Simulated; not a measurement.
All-electron atom: Cm III in [Hg] 5f8 6p5 7s1 (not the ground configuration). Method: scalar-relativistic Kohn-Sham, r2SCAN, spin-polarised, spherical densities, finite nucleus; open shells are filled with parallel spins first (spin-orbit coupling, left out, can overturn this in heavy ions); meta-GGA in the generalised Kohn-Sham scheme; Fermi nuclear charge, rms radius 5.8153 fm; computed with a radial shooting solver on a logarithmic mesh with Libxc functionals.

Unscreened Slater integrals over Kohn-Sham orbitals (hartree). They are taken over the spin-up orbitals. Empty in this configuration: 6d.

\begin{tabular}{lr}
integral & value \\ \hline
F0(7s,7s) & 0.27520 \\
F0(7s,5f) & 0.34414 \\
G3(7s,5f) & 0.022782 \\
F0(7s,6p) & 0.33197 \\
G1(7s,6p) & 0.035881 \\
F0(7s,6s) & 0.34064 \\
G0(7s,6s) & 0.015277 \\
F0(7s,6d) & 0.30381 \\
G2(7s,6d) & 0.11352 \\
F0(5f,5f) & 0.74818 \\
F2(5f,5f) & 0.36912 \\
F4(5f,5f) & 0.23982 \\
F6(5f,5f) & 0.17560 \\
F0(5f,6p) & 0.60644 \\
F2(5f,6p) & 0.27174 \\
G2(5f,6p) & 0.18308 \\
G4(5f,6p) & 0.13461 \\
F0(5f,6s) & 0.69545 \\
G3(5f,6s) & 0.22153 \\
F0(5f,6d) & 0.44053 \\
F2(5f,6d) & 0.14625 \\
F4(5f,6d) & 0.078205 \\
G1(5f,6d) & 0.084670 \\
G3(5f,6d) & 0.063704 \\
G5(5f,6d) & 0.048048 \\
F0(6p,6p) & 0.54152 \\
F2(6p,6p) & 0.29623 \\
F0(6p,6s) & 0.59154 \\
G1(6p,6s) & 0.36706 \\
F0(6p,6d) & 0.41827 \\
F2(6p,6d) & 0.19687 \\
G1(6p,6d) & 0.21260 \\
G3(6p,6d) & 0.13326 \\
F0(6s,6s) & 0.66602 \\
F0(6s,6d) & 0.43629 \\
G2(6s,6d) & 0.10237 \\
F0(6d,6d) & 0.35785 \\
F2(6d,6d) & 0.18991 \\
F4(6d,6d) & 0.12639 \\
\end{tabular}

Derived for the open shells (J is the average intra-shell exchange parameter used in DFT+U). 5f: F4/F2 = 0.650, F6/F2 = 0.476, J = (286 F2 + 195 F4 + 250 F6)/6435 = 0.03049 hartree. 6p: J = F2/5 = 0.05925 hartree.

Cost: the calculation behind this took 0.3 s (wall time) on one thread of AMD EPYC 7R43. The host was shared with other jobs.
